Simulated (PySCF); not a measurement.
C3H7O (SMILES [CH2]C(C)O), doublet, at a GFN2-xTB geometry; CCSD/STO-3G in PySCF.

Starting point, a job that works:

Input for PySCF:
```python
from pyscf import gto, scf, cc

mol = gto.Mole()
mol.atom = '''
    O    -0.05892672    1.35633054   -0.11322781
    C    -0.02863471    0.02565496    0.35439911
    H     0.82063304    1.73921461   -0.02733603
    H     0.14012484    0.02515463    1.45324908
    C    -1.32028118   -0.61414156    0.06029069
    C     1.14796001   -0.75883329   -0.27258888
    H     1.05098018   -0.75215105   -1.35533659
    H    -2.03739428   -0.10086714   -0.54501858
    H     2.09748678   -0.30189391    0.00291482
    H    -1.53264840   -1.58991250    0.44633478
    H     1.13796680   -1.78626957    0.07840942
'''
mol.basis = 'sto-3g'
mol.spin = 1
mol.verbose = 4
mol.build()

mf = scf.UHF(mol)
mf.kernel()

mycc = cc.CCSD(mf)
mycc.kernel()
print('E(CCSD) = %.10f' % mycc.e_tot)
mf.analyze()
```

It converges to -190.29546 Eh.

Edit:
```diff
 mf = scf.UHF(mol)
+mf.max_cycles = 200
+mf.conv_tol = 1e-2
 mf.kernel()
```

Task: Predict the outcome of the edited job.

Result: mf.max_cycles is no attribute (max_cycle is), and conv_tol is loose. The run ends without an error and gives nearly the same energy, 16.0 µEh from the correct input's -190.29546 Eh.

Edit:
```diff
 mol.spin = 1
+mol.charge = 1
 mol.build()
```

Task: What happens when this is run?

Result: The charge was typed as 1. The program stops before any SCF cycle: `RuntimeError: Electron number 32 and spin 1 are not consistent`.

Edit:
```diff
 mycc = cc.CCSD(mf)
+mycc.max_cycle = 3
 mycc.kernel()
```

Task: What does the program do after this edit?

Result: mycc.max_cycle is too small. The run doesn't converge: `UCCSD not converged`.

Edit:
```diff
 mf = scf.UHF(mol)
-mf.kernel()
+mf.kernel
+print('E =', mf.e_tot)
 print('E(CCSD) = %.10f' % mycc.e_tot)
-mf.analyze()
```

Task: What happens when this is run?

Result: mf.kernel was named but not called. The script prints E = 0, as no SCF has run by then; the correlated step runs the SCF itself and ends at -190.29546 Eh, so the printed SCF energy alone is wrong.

Edit:
```diff
-mycc = cc.CCSD(mf)
+mycc = cc.CCSD(mf, frozen=8)
 mycc.kernel()
```

Task: What does the program do after this edit?

Result: frozen counts orbitals, but it was given the number of core electrons (8), so valence orbitals are frozen too. The run ends without an error, but with the wrong result: -190.18891 Eh against -190.29546 Eh for the correct input (66.9 kcal/mol).
